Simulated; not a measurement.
Species: Ag I. Configuration: [Kr] 4d10 5s1.

Calculated with a radial shooting solver on a logarithmic mesh with Libxc functionals: Dirac Kohn-Sham, XLYP, spin-unpolarised, spherical densities, finite nucleus; Fermi nuclear charge, rms radius 4.5454 fm.

Energy parts (eV):
| part | energy |
|---|---|
| total | -144716.175 |
| kinetic | 151451.715 |
| electron-nucleus | -350919.348 |
| Hartree | 58847.557 |
| exchange-correlation | -4096.099 |

Orbitals (lengths in bohr, moments of r in powers of bohr; r(max) is where P^2 peaks):
| orbital | occ. | eigenvalue (eV) | <r^4> | r(max) | <r> | small-component weight |
|---|---|---|---|---|---|---|
| 1s1/2 | 2 | -25321.09 | 4.449e-06 | 0.02015 | 0.03111 | 2.96e-02 |
| 2s1/2 | 2 | -3727.241 | 0.0007898 | 0.1141 | 0.1345 | 6.21e-03 |
| 2p1/2 | 2 | -3464.052 | 0.0005143 | 0.08817 | 0.1141 | 6.22e-03 |
| 2p3/2 | 4 | -3288.604 | 0.0005930 | 0.09242 | 0.1192 | 5.97e-03 |
| 3s1/2 | 2 | -683.0885 | 0.03705 | 0.3328 | 0.3684 | 1.75e-03 |
| 3p1/2 | 2 | -578.3808 | 0.03670 | 0.3192 | 0.3601 | 1.69e-03 |
| 3p3/2 | 4 | -547.4256 | 0.04111 | 0.3291 | 0.3710 | 1.62e-03 |
| 3d3/2 | 4 | -361.9470 | 0.03728 | 0.2720 | 0.3438 | 1.51e-03 |
| 3d5/2 | 6 | -355.7125 | 0.03865 | 0.2749 | 0.3473 | 1.49e-03 |
| 4s1/2 | 2 | -94.9403 | 1.342 | 0.8223 | 0.9114 | 4.43e-04 |
| 4p1/2 | 2 | -61.9873 | 1.925 | 0.8593 | 0.9788 | 3.85e-04 |
| 4p3/2 | 4 | -56.8727 | 2.201 | 0.8844 | 1.011 | 3.64e-04 |
| 4d3/2 | 4 | -7.7043 | 14.16 | 1.029 | 1.406 | 2.08e-04 |
| 4d5/2 | 6 | -7.1466 | 15.65 | 1.041 | 1.434 | 2.02e-04 |
| 5s1/2 | 1 | -4.4861 | 248.1 | 2.505 | 3.176 | 3.61e-05 |

The highest occupied level is 5s1/2 at -4.486 eV. For comparison, the ionisation energy in NIST's Atomic Spectra Database is 7.576 eV (measured). In exact Kohn-Sham theory the highest level is minus the ionisation energy, but local and semilocal functionals leave it too shallow, through self-interaction and a potential that decays too fast; potentials with the right tail come closer. The electron density at the nucleus is 1.458e+05 e/bohr^3.

Beside tabulated values, note that spin-unpolarised runs miss the spin-polarisation part of the exchange energy of open shells.

Time and hardware: the run behind this took 0.15 s of wall time on one thread (processor not recorded).
